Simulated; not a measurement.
Computed with an electronic-structure code on PBE0-D4/def2-TZVP structures; ΔE is electronic, products minus reactants. CBS: MP2 limit from def2 TZ/QZ plus the TZ coupled-cluster correction, frozen cores. This one scheme is used for every species. Functionals use def2-TZVPP. B3LYP here is the variant with VWN-RPA as its local correlation; programs differ in this. One conformer a species, not always the lowest.

Reaction (ligand exchange at the Al–C bond): `[BH2][AlH][CH2][SiH3]` + `C[SiH2]O` → `[BH2][AlH][O][SiH2]C` + `C[SiH3]`

`[BH2][AlH][CH2][SiH3]`:

Cartesian coordinates in Å:
```
B 0.897 2.325 0.946
Al -0.708 1.011 0.514
C -0.595 -0.309 -0.928
Si 0.150 -1.930 -0.383
H 1.781 2.044 1.709
H 1.003 3.416 0.455
H -2.047 1.049 1.381
H 0.012 0.075 -1.755
H -1.602 -0.510 -1.311
H -0.610 -2.494 0.768
H 1.555 -1.723 0.069
H 0.164 -2.954 -1.464
```

`C[SiH2]O`:

Cartesian coordinates in Å:
```
C 0.945 0.651 -0.242
Si -0.307 -0.568 0.404
O -1.862 -0.106 0.094
H 1.957 0.331 0.023
H 0.780 1.644 0.184
H 0.898 0.734 -1.331
H -0.224 -0.668 1.882
H -0.032 -1.906 -0.197
H -2.156 -0.112 -0.817
```

`[BH2][AlH][O][SiH2]C`:

Z-matrix (Å, degrees):
```
Si
C 1 1.861
O 1 1.626 2 110.9
H 1 1.490 2 109.8 3 120.6
H 1 1.492 2 109.5 3 -121.1
H 2 1.093 1 110.9 3 -59.7
H 2 1.094 1 110.4 3 -179.5
H 2 1.093 1 111.1 3 60.8
Al 3 1.688 1 170.9 2 -139.4
B 9 2.122 3 118.3 1 3.3
H 9 1.590 3 116.6 1 -176.9
H 10 1.200 9 122.8 3 -90.5
H 10 1.200 9 122.8 3 89.8
```

`C[SiH3]`:

Cartesian coordinates in Å:
```
C -0.446 0.638 0.607
Si 0.399 -0.571 -0.543
H -1.250 1.167 0.091
H 0.264 1.380 0.980
H -0.877 0.119 1.466
H -0.571 -1.579 -1.052
H 1.493 -1.293 0.162
H 0.988 0.138 -1.711
```

```
             level  ΔE (kJ/mol)  difference from CCSD(T)/CBS
            PBE-D4       -140.0                         13.4
           ωB97X-V       -154.4                         -1.0
               PBE       -141.0                         12.4
              PBE0       -145.5                          7.9
             B3LYP       -160.6                         -7.2
     HF/def2-TZVPP       -175.2                        -21.8
   CCSD/def2-TZVPP       -158.0                         -4.6
CCSD(T)/def2-TZVPP       -154.6                         -1.2
      HF/CBS(def2)       -176.9                        -23.5
    CCSD/CBS(def2)       -156.7                         -3.3
       CCSD(T)/CBS       -153.4                            0
```

Largest T1 diagnostic among the species: 0.011.

In def2-TZVPP, CCSD(T) changes the Hartree–Fock value by +20.5 kJ/mol (the triples alone add +3.3 kJ/mol) and MP2 changes it by +19.2 kJ/mol. From PBE to PBE0 (25 % exact exchange), in def2-TZVPP and without D4, ΔE moves by −4.5 kJ/mol.

CCSD(T)/CBS has its own doubt, a few kJ/mol and more with outer-core shells, so smaller differences from it don't rank the levels.

Wall times of runs on species here (8 to 13 atoms): PBE0-D4/def2-TZVPP single point (4 runs), 0.7 to 4.3 s each; PBE-D4/def2-TZVPP single point (4 runs), 0.75 to 4.2 s each; wB97X-V/def2-TZVPP single point (4 runs), 2.1 to 12 s each; PBE0-D4/def2-TZVP relaxation (4 runs), 2.9 to 81 s each; CCSD(T)/def2-TZVPP single point (4 runs), 3.9 s to 9.5 min each; PBE0-D4/def2-TZVP vibrational analysis (3 runs), 18 s to 3.5 min each. They ran on 2 to 4 threads of Arm Neoverse V2 or Intel Xeon Platinum 8175M (where recorded). Some hosts were shared with other jobs. The program was a development build.
